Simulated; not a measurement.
Reactions of `C[NH][AlH][SH]`.

Isolated molecules relaxed with PBE0-D4/def2-TZVP; ΔE leaves out vibrations. CBS: MP2 limit from def2 TZ/QZ plus the TZ coupled-cluster correction, frozen cores. This one scheme is used for every species. DFT in def2-TZVPP. One conformer a species, not always the lowest.

```tsv
reaction	r2SCAN-D4 (eV)	PBE0-D4 (eV)	ωB97X-V (eV)	CCSD(T)/CBS(def2) (eV)
`C[NH][AlH][SH]` → `NC[S][AlH2]`	1.52	1.44	1.49	1.51
`C[NH][AlH][SH]` + H–F → `[F][AlH][SH]` + CH₃NH₂	-1.00	-0.93	-1.00	-0.96
`C[NH][AlH][SH]` + HCl → `C[NH][AlH][Cl]` + H₂S	-0.58	-0.55	-0.60	-0.58
`C[NH][AlH][SH]` + H₂ → `C[NH][AlH2]` + H₂S	1.04	0.99	0.94	1.00
`C[NH][AlH][SH]` + `C=N` → `C=[N][AlH][SH]` + CH₃NH₂	0.15	0.16	0.18	0.21
`C[NH][AlH][SH]` + H₂O → `C[NH][AlH][OH]` + H₂S	-0.20	-0.12	-0.23	-0.18
`C[NH][AlH][SH]` + NH₃ → `C[NH][AlH][NH2]` + H₂S	0.32	0.36	0.28	0.30
`C[NH][AlH][SH]` + dimethylamine → `C[N](C)[AlH][SH]` + CH₃NH₂	0.03	0.02	0.04	0.02
`C[NH][AlH][SH]` + silanol → `C[NH][AlH][O][SiH3]` + H₂S	-0.49	-0.42	-0.52	-0.51
`C[NH][AlH][SH]` + H–F → `C[NH][AlH][F]` + H₂S	-0.77	-0.67	-0.80	-0.75
```

Largest T1 diagnostic: 0.013, for `C=[N][AlH][SH]`.

Wall times of runs on species here: PBE0-D4/def2-TZVP vibrational analysis (19 runs), 0.15 s to 5.3 min each. They ran on 2 threads of various AMD EPYC, Arm Neoverse and Intel Xeon processors (where recorded). Some shared hosts; development build.
